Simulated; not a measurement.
Geometry optimisation, RKS PBE0-D4/def2-SVP.

Input:

```yaml
crystal:
  periodic: [false, false, false]
  atoms:
    - { symbol: P, position_ang: [-0.9135, 1.668, 1.7662] }
    - { symbol: "N", position_ang: [-1.2429, -0.0075, 1.3053] }
    - { symbol: B, position_ang: [-1.4535, -0.0514, -0.217] }
    - { symbol: Si, position_ang: [-0.1148, -1.0746, -1.289] }
    - { symbol: Ge, position_ang: [1.9537, -0.2816, -0.9763] }
    - { symbol: H, position_ang: [-0.7233, 1.4265, 3.1538] }
    - { symbol: H, position_ang: [0.476, 1.6872, 1.411] }
    - { symbol: H, position_ang: [-2.1103, -0.2752, 1.7246] }
    - { symbol: H, position_ang: [-2.2945, 0.5628, -0.6799] }
    - { symbol: H, position_ang: [-0.5515, -0.9578, -2.6805] }
    - { symbol: H, position_ang: [-0.256, -2.4974, -0.86] }
    - { symbol: H, position_ang: [2.3391, -0.3934, 0.5585] }
    - { symbol: H, position_ang: [1.9522, 1.2446, -1.3899] }
    - { symbol: H, position_ang: [2.9265, -1.0795, -1.7979] }
basis:
  gaussian: { orbitals: def2-SVP }
hamiltonian:
  xc: pbe0
  dispersion: d4
relax:
  f_tol: 0.015
  max_steps: 40
```

Run as:

```bash
$ dft run input.yaml --threads 2 --pin off --max-ram 3072MiB --backend cpu --events-out ev --progress --plain --runs-dir out
```

Where does it end, and by what steps?

It did not converge within its limit. The force dipped under the threshold on the way, but the program's further checks kept it going. After 39 steps the energy has fallen by 1.920 eV; H6 moved furthest, 2.30 Å.

```json
{"step": "0", "energy less start (eV)": "0.0000", "largest force component (eV/Å)": "2.753", "accepted": "yes"}
{"step": "2", "energy less start (eV)": "-0.6099", "largest force component (eV/Å)": "0.646", "accepted": "yes"}
{"step": "4", "energy less start (eV)": "-1.0088", "largest force component (eV/Å)": "1.210", "accepted": "yes"}
{"step": "6", "energy less start (eV)": "-1.4012", "largest force component (eV/Å)": "1.883", "accepted": "yes"}
{"step": "8", "energy less start (eV)": "-1.7120", "largest force component (eV/Å)": "0.620", "accepted": "yes"}
{"step": "10", "energy less start (eV)": "-1.8072", "largest force component (eV/Å)": "0.209", "accepted": "yes"}
{"step": "12", "energy less start (eV)": "-1.8264", "largest force component (eV/Å)": "0.175", "accepted": "yes"}
{"step": "14", "energy less start (eV)": "-1.8529", "largest force component (eV/Å)": "0.084", "accepted": "yes"}
{"step": "16", "energy less start (eV)": "-1.8635", "largest force component (eV/Å)": "0.266", "accepted": "yes"}
{"step": "18", "energy less start (eV)": "-1.8714", "largest force component (eV/Å)": "0.070", "accepted": "yes"}
{"step": "20", "energy less start (eV)": "-1.8752", "largest force component (eV/Å)": "0.047", "accepted": "yes"}
{"step": "22", "energy less start (eV)": "-1.8765", "largest force component (eV/Å)": "0.038", "accepted": "yes"}
{"step": "24", "energy less start (eV)": "-1.8806", "largest force component (eV/Å)": "0.114", "accepted": "yes"}
{"step": "26", "energy less start (eV)": "-1.8846", "largest force component (eV/Å)": "0.142", "accepted": "yes"}
{"step": "28", "energy less start (eV)": "-1.8903", "largest force component (eV/Å)": "0.258", "accepted": "yes"}
{"step": "30", "energy less start (eV)": "-1.9033", "largest force component (eV/Å)": "0.150", "accepted": "yes"}
{"step": "32", "energy less start (eV)": "-1.9116", "largest force component (eV/Å)": "0.262", "accepted": "yes"}
{"step": "34", "energy less start (eV)": "-1.9175", "largest force component (eV/Å)": "0.087", "accepted": "yes"}
{"step": "36", "energy less start (eV)": "-1.9196", "largest force component (eV/Å)": "0.053", "accepted": "yes"}
{"step": "38", "energy less start (eV)": "-1.9201", "largest force component (eV/Å)": "0.065", "accepted": "yes"}
{"step": "39", "energy less start (eV)": "-1.9203", "largest force component (eV/Å)": "0.051", "accepted": "yes"}
```

```xyz
14
Properties=species:S:1:pos:R:3
P -0.605 0.778 2.286
N -1.721 0.757 0.939
B -1.678 0.064 -0.279
Si -0.132 -1.136 -0.808
Ge 1.922 0.084 -0.979
H -0.113 -0.556 2.158
H 0.540 1.340 1.635
H -2.544 1.327 1.116
H -2.615 0.224 -1.032
H -0.380 -1.782 -2.137
H 0.111 -2.240 0.180
H 2.664 0.122 0.373
H 1.670 1.545 -1.408
H 2.867 -0.556 -2.015
```

The run took 4.2 min on 2 threads of Arm Neoverse V1, with other jobs on the host, peak memory 0.4 GiB.
